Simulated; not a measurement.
Species: Ac44+. Configuration: [Kr] 4d9.

Method: non-relativistic Kohn-Sham, LB94 model potential, spin-polarised, spherical densities, point nucleus; open shells are filled with parallel spins first (spin-orbit coupling, left out, can overturn this in heavy ions); relativity is left out, which matters for an element this heavy; computed with a radial shooting solver on a logarithmic mesh with Libxc functionals.

Energy parts (hartree):
| part | energy |
|---|---|
| kinetic | 22510.8594 |
| electron-nucleus | -49889.5022 |
| Hartree | 5217.5871 |
(The LB94 potential has no energy functional, so no total or exchange-correlation energy is given.)

Orbitals (lengths in bohr, moments of r in powers of bohr):
| orbital | occ. | eigenvalue (hartree) | <r^4> |
|---|---|---|---|
| 1s up | 1 | -3526.429 | 3.734e-07 |
| 1s down | 1 | -3526.432 | 3.734e-07 |
| 2s up | 1 | -668.1140 | 0.00005872 |
| 2s down | 1 | -668.0896 | 0.00005872 |
| 2p up | 3 | -648.2785 | 0.00003644 |
| 2p down | 3 | -648.2656 | 0.00003644 |
| 3s up | 1 | -219.9663 | 0.001811 |
| 3s down | 1 | -219.9654 | 0.001811 |
| 3p up | 3 | -210.5117 | 0.001569 |
| 3p down | 3 | -210.5028 | 0.001569 |
| 3d up | 5 | -192.8962 | 0.001002 |
| 3d down | 5 | -192.8672 | 0.001002 |
| 4s up | 1 | -99.34730 | 0.02690 |
| 4s down | 1 | -99.26876 | 0.02691 |
| 4p up | 3 | -95.01868 | 0.02652 |
| 4p down | 3 | -94.94131 | 0.02652 |
| 4d up | 5 | -87.19819 | 0.02454 |
| 4d down | 4 | -87.12853 | 0.02454 |

The highest occupied level is 4d down at -2370.9 eV. Spin moment in Bohr magnetons: 1. For comparison, the ionisation energy in NIST's Atomic Spectra Database is 2362 eV (theoretical). In exact Kohn-Sham theory the highest level is minus the ionisation energy, but local and semilocal functionals leave it too shallow, through self-interaction and a potential that decays too fast; potentials with the right tail come closer. The density falls to 0.001 e/bohr^3 at r = 0.95 bohr. The electron density at the nucleus is 5.085e+05 e/bohr^3.

Run time: the run behind this took 0.15 s on one thread (processor not recorded).
